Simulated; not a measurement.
Start from `[AlH2][SiH2]C[SiH3]` and change one atom or group to get `C#C[SiH2]C[SiH3]`.

PBE0-D4/def2-TZVP geometries, multiplicity 1. Each molecule was computed in one conformer, which needn't be the lowest.

```json
{"property": "size of the dipole moment (ωB97M-V/def2-TZVPP) / D", "`[AlH2][SiH2]C[SiH3]`": "2.06"}
{"property": "LUMO energy (B3LYP/def2-TZVPP) / eV", "`[AlH2][SiH2]C[SiH3]`": "-1.39"}
{"property": "LUMO energy (ωB97M-V/def2-TZVPP) / eV", "`[AlH2][SiH2]C[SiH3]`": "0.42"}
{"property": "LUMO energy (PBE0/def2-TZVPP) / eV", "`[AlH2][SiH2]C[SiH3]`": "-1.25"}
{"property": "HOMO energy (PBE/def2-TZVPP) / eV", "`[AlH2][SiH2]C[SiH3]`": "-6.07"}
{"property": "HOMO energy (ωB97M-V/def2-TZVPP) / eV", "`[AlH2][SiH2]C[SiH3]`": "-9.11"}
```

Give the same properties after the change, and the shifts. (An estimate is asked.)

The calculation gave: 
```json
{"property": "size of the dipole moment (ωB97M-V/def2-TZVPP) / D", "`C#C[SiH2]C[SiH3]`": "1.16", "shift": "-0.90"}
{"property": "LUMO energy (B3LYP/def2-TZVPP) / eV", "`C#C[SiH2]C[SiH3]`": "-0.44", "shift": "0.95"}
{"property": "LUMO energy (ωB97M-V/def2-TZVPP) / eV", "`C#C[SiH2]C[SiH3]`": "1.56", "shift": "1.14"}
{"property": "LUMO energy (PBE0/def2-TZVPP) / eV", "`C#C[SiH2]C[SiH3]`": "-0.24", "shift": "1.01"}
{"property": "HOMO energy (PBE/def2-TZVPP) / eV", "`C#C[SiH2]C[SiH3]`": "-6.98", "shift": "-0.91"}
{"property": "HOMO energy (ωB97M-V/def2-TZVPP) / eV", "`C#C[SiH2]C[SiH3]`": "-10.40", "shift": "-1.29"}
```

With PBE0 the HOMO falls by 1.06 eV and the LUMO rises by 1.01 eV, so the gap widens by about 2.07 eV. PBE moves the HOMO by -0.91 eV and ωB97M-V by -1.29 eV. Dipoles are sizes alone; their direction can turn.

B3LYP here is the variant with VWN-RPA as its local correlation; programs differ in this.

Positive LUMOs are unbound, so they and the gaps depend on the basis.

Wall-clock times of runs on species here (13 atoms): PBE0-D4/def2-TZVPP single point (2 runs), 3.7 to 3.8 s each; wB97M-V/def2-TZVPP single point (2 runs), 15 to 16 s each; PBE0-D4/def2-TZVP relaxation (2 runs), 21 to 44 s each. They ran on 4 threads of Arm Neoverse V1. The hosts were shared, and the program was a development build.
